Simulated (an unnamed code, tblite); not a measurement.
Cost and result up the ladder for GaMe2(k2-BH4) (C₂H₁₀BGa) (14 atoms). Charge 0, multiplicity 1. Geometry: r2SCAN-D4/def2-SVP.

Cartesian coordinates in Å:
```
Ga -0.189 -0.126 0.081
C 0.165 -2.033 0.315
H -0.146 -2.374 1.315
H 1.234 -2.256 0.182
H -0.404 -2.622 -0.423
C -1.811 0.935 0.331
H -1.611 2.006 0.174
H -2.218 0.798 1.345
H -2.591 0.620 -0.380
B 1.563 1.043 -0.607
H 2.619 0.484 -0.795
H 1.454 2.233 -0.792
H 1.239 0.826 0.622
H 0.696 0.467 -1.368
```

The unnamed code on 2 threads of AMD EPYC 7R13 on a shared host; xTB runs through tblite. Times are rough, summed over both states, and most runs start from the orbitals of an earlier one. PBE0-D4/def2-TZVP serves as the yardstick here, not as an exact answer. The other state is a doublet.

The xTB rows come from tblite.

Raw xTB energies of ions are shifted by several eV.

```
                         level  functions  wall time  vertical IE (eV)  difference from PBE0-D4/def2-TZVP (eV)
                      GFN2-xTB         31          -             13.36                                    3.30
                      GFN1-xTB         41          -             13.93                                    3.87
PBE-D4/def2-TZVP (with forces)        201      8.6 s              9.70                                   -0.36
             PBE0-D4/def2-TZVP        201       14 s             10.06                                    0.00
                  HF/def2-TZVP        201       15 s              9.56                                   -0.50
```

Timing (inputs of 14 atoms), on AMD EPYC 7R13: PBE0-D4/def2-TZVP single point in the unnamed code (2 runs), 3.8 to 11 s each on 2 threads. The times give a sense of scale. The machines were shared, so the times are rough. The unnamed code was a development build.
